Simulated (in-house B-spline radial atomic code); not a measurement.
Radial electron density of Cf⁺, [Rn] 5f10 7s1. Computed with an all-electron radial atomic-structure program (B-spline basis): scalar-relativistic (X2C) wB97X, spin-polarised, spherical fractional occupations, Fermi nucleus of rms radius 5.84348 fm.

Caution: exact exchange at fractional occupations of open shells leaves self-interaction of up to several eV.

One-electron X2C: radii and densities carry no picture-change correction, so inner-shell <1/r> comes out high (for 1s by about 2 % at Z = 33, 5 % at 54, 10 % at 75, 30 % at 118) and <r> low.

Columns: r (bohr), 4πr²n(r) (electrons per bohr), bar.

```
0.000204    9.521 ##
0.000258    12.59 ###
0.000326    16.47 ####
0.000412    21.36 #####
0.000522    27.57 ######
0.000659    35.17 ########
0.000834     44.6 ##########
 0.00105    55.72 #############
 0.00133    69.19 ################
 0.00169    84.85 ###################
 0.00213    101.5 #######################
 0.00269    118.8 ###########################
 0.00341    135.5 ##############################
 0.00431    148.9 #################################
 0.00544    156.7 ###################################
 0.00688    156.9 ###################################
  0.0087    149.2 ##################################
   0.011    136.7 ###############################
  0.0139    126.6 ############################
  0.0176    128.1 #############################
  0.0222    146.5 #################################
  0.0281    175.8 #######################################
  0.0356    195.9 ############################################
   0.045    188.6 ##########################################
  0.0568    163.2 #####################################
  0.0719    155.1 ###################################
  0.0909    178.5 ########################################
   0.115    189.5 ###########################################
   0.145    154.1 ###################################
   0.184      121 ###########################
   0.232    134.6 ##############################
   0.294    135.3 ##############################
   0.371    89.32 ####################
   0.469    53.45 ############
   0.593    48.34 ###########
    0.75    41.16 #########
   0.948     27.5 ######
     1.2    17.94 ####
    1.52    11.34 ###
    1.92    5.832 #
    2.42    2.413 #
    3.06   0.9331 
    3.87   0.4025 
     4.9   0.1537 
    6.19  0.03968 
    7.83  0.00566 
     9.9 0.0003551 
    12.5 7.97e-06
```

On this grid the curve has 4 maxima, near 0.00688, 0.0356, 0.115, 0.294 bohr.

The 7s up radial function P(r) = rR(r), positive near the nucleus:

```tsv
r (bohr)	P
0.000204	0.01645
0.000326	0.0216
0.000522	0.02786
0.000834	0.03522
0.00133	0.04338
0.00213	0.05136
0.00341	0.05655
0.00544	0.05415
0.0087	0.03703
0.0176	-0.02553
0.0281	-0.06744
0.045	-0.04737
0.0719	0.05553
0.115	0.08121
0.184	-0.09343
0.294	-0.05387
0.469	0.1884
0.75	-0.1043
1.2	-0.2563
1.92	0.2697
3.06	0.6137
4.9	0.3747
7.83	0.07477
12.5	0.002815
```

Timing: the run behind this took 11 s (wall time) on one thread (processor not recorded).
